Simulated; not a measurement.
Q: The mean radii <r> (bohr) of the occupied orbitals of an atom or ion are listed with their occupations. Method: Dirac Kohn-Sham, PBEsol, spin-unpolarised, spherical densities, point nucleus; computed with a radial shooting solver on a logarithmic mesh with Libxc functionals.

| orbital | occ. | <r> |
|---|---|---|
| 1s1/2 | 2 | 0.01386 |
| 2s1/2 | 2 | 0.05746 |
| 2p1/2 | 2 | 0.04661 |
| 2p3/2 | 4 | 0.05670 |
| 3s1/2 | 2 | 0.1496 |
| 3p1/2 | 2 | 0.1406 |
| 3p3/2 | 4 | 0.1588 |
| 3d3/2 | 4 | 0.1370 |
| 3d5/2 | 6 | 0.1424 |
| 4s1/2 | 2 | 0.3257 |
| 4p1/2 | 2 | 0.3243 |
| 4p3/2 | 4 | 0.3606 |
| 4d3/2 | 4 | 0.3580 |
| 4d5/2 | 6 | 0.3689 |
| 4f5/2 | 6 | 0.3597 |
| 4f7/2 | 8 | 0.3652 |
| 5s1/2 | 2 | 0.6825 |
| 5p1/2 | 2 | 0.7115 |
| 5p3/2 | 4 | 0.7910 |
| 5d3/2 | 4 | 0.8916 |
| 5d5/2 | 6 | 0.9202 |
| 6s1/2 | 2 | 1.511 |
| 6p1/2 | 2 | 1.690 |
| 6p3/2 | 4 | 1.916 |
| 5f5/2 | 0.857143 | 1.523 |
| 5f7/2 | 1.14286 | 1.567 |
| 6d3/2 | 0.4 | 2.735 |
| 6d5/2 | 0.6 | 2.839 |

Name the element and its charge. Open shells, if any, are shared by 2j + 1.

A: Z = 91, protactinium, charge +2: Pa2+ in [Rn] 5f2 6d1. The 1s radius gives Z: for a bare nucleus <r> = (2 gamma + 1)/(2Z) with gamma = sqrt(1 - (Z/c)^2), 0.01371 bohr for Z = 91, and screening makes it slightly larger (0.01386 here). The occupations add up to 89, and the charge is Z minus that.

The run behind this took 0.27 s of wall time on one thread (processor not recorded).
